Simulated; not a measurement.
Compare A (`Cc1nccnc1C`) with its isomer B (`N#CCCCCC#N`).

Isolated molecules relaxed with PBE0-D4/def2-TZVP; ΔE leaves out vibrations. CCSD(T)/CBS adds triple-zeta CCSD(T) − MP2 to the extrapolated MP2 energy (def2 sets, frozen cores). Functionals use def2-TZVPP. B3LYP here is the variant with VWN-RPA as its local correlation; programs differ in this. Each species was taken in one conformer, which may not be the lowest.

Task: Which isomer does CCSD(T)/CBS put lower? Give the gap. (Best estimate.)

Result: The calculation gave: A, by 30.8 kJ/mol.

Task: Give E(B) − E(A) in kJ/mol with LDA (SPW92), CCSD(T)/def2-SVP, B3LYP, HF/def2-TZVPP, B3LYP-D4, r2SCAN-D4, ωB97M-V. (An estimate is asked.)

Result: the program gave: LDA (SPW92) 141.0, CCSD(T)/def2-SVP 25.7, B3LYP 51.1, HF/def2-TZVPP -8.0, B3LYP-D4 63.0, r2SCAN-D4 78.4, ωB97M-V 42.4. The order is the other way round with HF/def2-TZVPP.

Largest T1 diagnostic: 0.012.

From BLYP to BHLYP (50 % exact exchange), in def2-TZVPP and without D4, E(B) − E(A) moves by +3.1 kJ/mol. In def2-TZVPP, CCSD(T) changes the Hartree–Fock value by +28.8 kJ/mol (the triples alone add +13.9 kJ/mol) and MP2 changes it by +41.0 kJ/mol.

Wall times of runs on species here (16 atoms): B97M-V/def2-TZVPP single point (2 runs), 3.3 to 4.1 s each; PBE0-D4/def2-TZVP vibrational analysis, 2.7 min. They ran on one NVIDIA H100 GPU, with 2 threads of AMD EPYC 7R13. The hosts and some GPUs were shared, so the times are rough. The program was a development build.
